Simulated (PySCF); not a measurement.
Computed structure and properties of [Ra(NH3)3]2+

System: [Ra(NH3)3]2+ (singlet); start: template (C3h). Method: PySCF 2.14.0, RKS B3LYP, Ra CRENBL with ECP78, N def2-SVP, H def2-SVP; non-relativistic Hamiltonian with scalar-relativistic core potentials where named; density fitting; no spin-orbit coupling.

Input of the relaxation:

```python
mol = gto.M(atom='''
Ra     0.00000    -0.00000     0.00000
N      2.88999    -0.00000     0.00000
H      3.28796    -0.46956     0.81330
H      3.28796    -0.46956    -0.81330
H      3.28796     0.93917     0.00000
N     -1.44500     2.50281     0.00000
H     -1.23733     3.08224     0.81330
H     -1.23733     3.08224    -0.81330
H     -2.45733     2.37787     0.00000
N     -1.44500    -2.50281     0.00000
H     -2.05063    -2.61267     0.81330
H     -2.05063    -2.61267    -0.81330
H     -0.83063    -3.31704     0.00000''',
    basis={'Ra': 'CRENBL', 'N': 'def2-SVP', 'H': 'def2-SVP'},
    ecp={'Ra': 'CRENBL'},
    charge=2, spin=0)
mf = dft.RKS(mol, xc='B3LYP')
mf.grids.atom_grid = (50, 194)
mf = mf.density_fit()  # fitting sets: Ra AutoAux, N def2-universal-JKFIT, H def2-universal-JKFIT
mf.conv_tol = 1e-08; mf.max_cycle = 55
mf.kernel(dm0)  # dm0: converged density of the start geometry
# quasi-Newton relaxation in Cartesian coordinates to a largest gradient under 0.00045 Eh/bohr, steps kept in the point group
```

Run from Python with OMP_NUM_THREADS=2; the lines above give its settings. Where DIIS fails, smearing, a level shift and second-order steps follow.
It took 34 s on 2 threads of Arm Neoverse V1, on a shared host, from the converged density of the start.

Course of the relaxation:

```csv
step,energy above end (eV),largest force component within the symmetry (eV/Å)
0,0.0610,0.657
1,0.0273,0.213
2,0.0097,0.191
3,0.0062,0.174
4,0.0002,0.031
5,0.0000,0.007
6,0.0000,0.001
```

Relaxed geometry (C3h):

```xyz
13

Ra    0.0000    0.0000    0.0000
N     2.9443   -0.0002    0.0000
H     3.3810   -0.4657    0.8063
H     3.3810   -0.4657   -0.8063
H     3.3800    0.9313    0.0000
N    -1.4720    2.5499    0.0000
H    -1.2872    3.1609    0.8063
H    -1.2872    3.1609   -0.8063
H    -2.4965    2.4615    0.0000
N    -1.4723   -2.5498    0.0000
H    -2.0938   -2.6952    0.8063
H    -2.0938   -2.6952   -0.8063
H    -0.8835   -3.3928    0.0000
```

```json
{"contact": "Ra1–N2 (NH3)", "Å": "2.944"}
{"contact": "Ra1–N6 (NH3)", "Å": "2.944"}
{"contact": "Ra1–N10 (NH3)", "Å": "2.944"}
```

On the finer grid (75, 302):

```yaml
HOMO: -16.53 eV
LUMO: -9.10 eV
Dipole_about_the_centre_of_mass: 0.00 D
Set_of_Mulliken_populations_of_Ra1_outside_the_core_potential: s 2.12, p 6.12, d 0.26
D3_BJ_dispersion_energy_not_in_the_energies: -0.353 eV
```

```
atom  Mulliken (e)  Löwdin (e)  spin (e)
 Ra1          1.50        1.33      0.00
  N2         -0.34       -0.11      0.00
  H3          0.17        0.11      0.00
  H4          0.17        0.11      0.00
  H5          0.17        0.11      0.00
  N6         -0.34       -0.11      0.00
  H7          0.17        0.11      0.00
  H8          0.17        0.11      0.00
  H9          0.17        0.11      0.00
 N10         -0.34       -0.11      0.00
 H11          0.17        0.11      0.00
 H12          0.17        0.11      0.00
 H13          0.17        0.11      0.00
```

On the grid (50, 194), as all that follows. Harmonic modes: 3 unstable but soft, so probably a saddle point, though modes this soft are near the noise (counted below −25 cm⁻¹); lowest -48 cm⁻¹ (negative: unstable), highest 3498 cm⁻¹, zero-point energy 3.022 eV.

Taking off one NH3 (charge 0, singlet; the rest: singlet) in vacuum, both parts rigid, costs 1.66 eV; the small basis without counterpoise inflates it. Parting with an electron moved from the ligand to the metal can be far cheaper, even downhill.

Rigid scan of NH3 along the line from its metal:

distance to N2 (Å), energy (eV) and a bar:
```
     2.64      0.190 ##############################
     2.74      0.074 ############
     2.84      0.016 ##
     2.94      0.000 
     3.04      0.014 ##
     3.14      0.048 ########
     3.34      0.151 ########################
```

One start shape was tried, so this needn't be the lowest isomer.
